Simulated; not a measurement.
Method: LDA/aug-cc-pVTZ // B3LYP-D3(BJ)/def2-TZVPD run with an electronic-structure code.

Input:
```yaml
crystal:
  periodic: [false, false, false]
  atoms:
    - { symbol: O, position_ang: [-1.024895, 0.342022, 0.041524] }
    - { symbol: Al, position_ang: [0.680273, 0.919599, -0.019037] }
    - { symbol: H, position_ang: [-1.091569, -0.617445, 0.033468] }
    - { symbol: H, position_ang: [1.436192, -0.644176, -0.055956] }
basis:
  gaussian: { orbitals: aug-cc-pVTZ }
hamiltonian:
  xc: lda
total_charge: -1
```

Output:

```
Functional definition: SPW92
699 factors; their error is unknown
mean field evaluation 1: about -8633.3172 eV, gradient 2.3e1 eV
mean field evaluation 2: about -8629.3166 eV, gradient 5.0e1 eV
mean field evaluation 4: about -8635.0144 eV, gradient 1.4e0 eV
mean field evaluation 8: about -8635.0165 eV, gradient 1.9e-2 eV
mean field evaluation 16: about -8629.3131 eV, gradient 1.2e1 eV
mean field -8635.01651651 eV, -317.3310039574 hartree, gradient 5.3e-5 eV, S^2 0.000000; 1 other end points of the search recorded, 0 dependent functions left out
reference -8635.01657060 eV, -317.3310059451 hartree; 12, 12 occupied and 130, 130 virtual orbitals, 699 factors
Total energy: -8635.01657060 eV, -317.3310059451 hartree
```
